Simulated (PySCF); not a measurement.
Input for PySCF:
```python
from pyscf import gto, scf, mp

mol = gto.Mole()
mol.atom = '''
    C    -0.12059477   -1.69585943    0.00866156
    C     0.47895936   -0.51486817    0.00668191
    C    -0.03651961    0.73711114   -0.00446379
    H    -1.21576023   -1.89347303    0.00117367
    H     0.46167312   -2.62351069    0.01849443
    N    -0.16814039    1.90838321   -0.01213517
'''
mol.basis = '3-21g'
mol.charge = -1
mol.verbose = 4
mol.build()

mf = scf.RHF(mol)
mf.kernel()

pt = mp.MP2(mf)
pt.kernel()
print('E(MP2) = %.10f' % pt.e_tot)
mf.analyze()
```

Question: What is the computed nuclear repulsion energy (PySCF with MP2/3-21G)?

Answer: 82.9467 Eh

Question: Give the MP2 correlation energy at the level MP2/3-21G.

Answer: -0.3825 Eh

Question: Estimate the SCF-reference HOMO-LUMO gap that MP2/3-21G returns for this input.

Answer: 11.24 eV

Question: Predict the total energy from MP2/3-21G.

Answer: -168.553307 Ha

Question: What is the computed number of basis functions (MP2/3-21G)?

Answer: 40

Question: What is the computed SCF-reference HOMO energy (MP2/3-21G)?

Answer: -1.80 eV
